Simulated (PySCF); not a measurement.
An equivalent PySCF input for Ra²⁺ (radium, charge +2), [Rn], closed-shell 1S, with scalar relativity by spin-free X2C-1e:

```python
from pyscf import gto, scf, dft, mp, cc
import basis_set_exchange as bse
mol = gto.M(atom="Ra 0 0 0", charge=2, spin=0, symmetry="D2h",
            basis=gto.basis.parse(bse.get_basis("ANO-RCC-VTZP", elements=["Ra"], fmt="nwchem")),
            nucmod="G")
mf = dft.UKS(mol, xc="PBE0").sfx2c1e()
mf.irrep_nelec = {'Ag': (12, 12), 'B1g': (3, 3), 'B2g': (3, 3), 'B3g': (3, 3), 'Au': (1, 1), 'B1u': (7, 7), 'B2u': (7, 7), 'B3u': (7, 7)}
mf.kernel()
```

It reaches the same state as the run whose output follows, with an energy that differs only through the grid. The run itself started from symmetry-adapted Hartree-Fock orbitals and held the occupation by maximum overlap, on a logarithmic radial grid, so the iterations belong to that start.

```
SCF conv_tol = 1e-09
number electrons alpha = 43  beta = 43
XC functionals = PBE0
    C. Adamo and V. Barone.,  J. Chem. Phys. 110, 6158 (1999)
    M. Ernzerhof and G. E. Scuseria.,  J. Chem. Phys. 110, 5029 (1999)
cycle= 1 E= -24979.6301192423  delta_E= -0.00371  |g|= 0.0225  |ddm|= 0.058
cycle= 2 E= -24979.6302333741  delta_E= -0.000114  |g|= 0.0129  |ddm|= 0.0173
cycle= 3 E= -24979.6302766326  delta_E= -4.33e-05  |g|= 0.000231  |ddm|= 0.0055
cycle= 4 E= -24979.6302766522  delta_E= -1.95e-08  |g|= 1.58e-05  |ddm|= 0.000137
cycle= 5 E= -24979.6302766523  delta_E= -9.09e-11  |g|= 2.52e-07  |ddm|= 1.08e-05
converged SCF energy = -24979.6302766523  <S^2> = -7.1054274e-15  2S+1 = 1
```

Spin-orbit coupling, which splits the p, d and f shells strongly at this Z, is absent.
